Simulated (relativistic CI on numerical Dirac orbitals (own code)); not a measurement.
Method of calculation: Dirac-Coulomb-Breit CI, separate exchange-only KLI orbitals for each configuration, model QED (radiative potential, 1s self-energy scaled to tabulated hydrogen-like ionisation energies), unscaled Slater integrals (own radial code, finite nucleus).

Configurations in the expansion (outside the closed core [Ar] 3d10): 4s2 4p6 4d10 4f12, 4s2 4p6 4d9 4f13, 4s2 4p6 4d10 4f11 5s, 4s2 4p6 4d8 4f14, 4s2 4p6 4d10 4f10 5s2, 4s2 4p6 4d10 4f11 5p, 4s2 4p5 4d10 4f13, 4s2 4p6 4d10 4f10 5s 5p, 4s2 4p6 4d10 4f11 5d, 4s2 4p6 4d9 4f12 5s, 4s2 4p6 4d10 4f10 5p2, 4s2 4p6 4d10 4f10 5s 5d, 4s2 4p6 4d9 4f11 5s2, 4s2 4p4 4d10 4f14, 4s 4p6 4d10 4f13, 4s2 4p6 4d8 4f13 5s, 4s2 4p6 4d10 4f11 5f, 4s2 4p6 4d9 4f12 5p, 4s2 4p5 4d9 4f14, 4s2 4p6 4d10 4f11 6s, 4s2 4p6 4d10 4f11 5g, 4s2 4p6 4d10 4f11 6p, 4s2 4p6 4d8 4f13 5d, 4s2 4p5 4d10 4f12 5s, 4p6 4d10 4f14, 4s2 4p6 4d10 4f11 6d, 4s 4p6 4d9 4f14, 4s2 4p6 4d10 4f11 7s, 4s2 4p4 4d10 4f13 5s, 4s 4p6 4d10 4f12 5s, 4s 4p5 4d10 4f14, 4s 4p5 4d10 4f13 5s, 4p6 4d10 4f13 5s, 4s 4p6 4d10 4f12 6s, 4p6 4d10 4f13 5p. Levels of other configurations are missing.

At this charge energies of transitions that change n are usually good to better than 1 %, and those within a shell (Δn = 0) to a few per cent.

Outline of the computed level scheme of Db XLVIII. Lowest level of each configuration: 4s2 4p6 4d10 4f12 3H_6 at 0.000 eV; 4s2 4p6 4d10 4f11 5s 5I°_8 at 363.333 eV.

Some strong electric-dipole decays among the lowest 45 levels: 4s2 4p6 4d10 4f11 5s 3D°_1 → 4s2 4p6 4d10 4f12 1D_2 (5.0e+07 s⁻¹); 4s2 4p6 4d10 4f11 5s 3D°_1 → 4s2 4p6 4d10 4f12 3P_0 (3.4e+07 s⁻¹); 4s2 4p6 4d10 4f11 5s 3P°_2 → 4s2 4p6 4d10 4f12 1D_2 (2.8e+07 s⁻¹); 4s2 4p6 4d10 4f11 5s 3F°_3 → 4s2 4p6 4d10 4f12 1D_2 (2.7e+07 s⁻¹); 4s2 4p6 4d10 4f11 5s 3I°_6 → 4s2 4p6 4d10 4f12 3H_5 (1.7e+07 s⁻¹); 4s2 4p6 4d10 4f11 5s 1H°_5 → 4s2 4p6 4d10 4f12 3F_4 (1.4e+07 s⁻¹); 4s2 4p6 4d10 4f11 5s 3H°_6 → 4s2 4p6 4d10 4f12 3H_6 (1.1e+07 s⁻¹); 4s2 4p6 4d10 4f11 5s 3F°_4 → 4s2 4p6 4d10 4f12 1G_4 (9.0e+06 s⁻¹).

LS names give the leading component of a level, which can be under half, so a name can repeat, a term be missing and a line seem to break the LS rules.

The run behind this needed 22 s on one thread (processor not recorded).
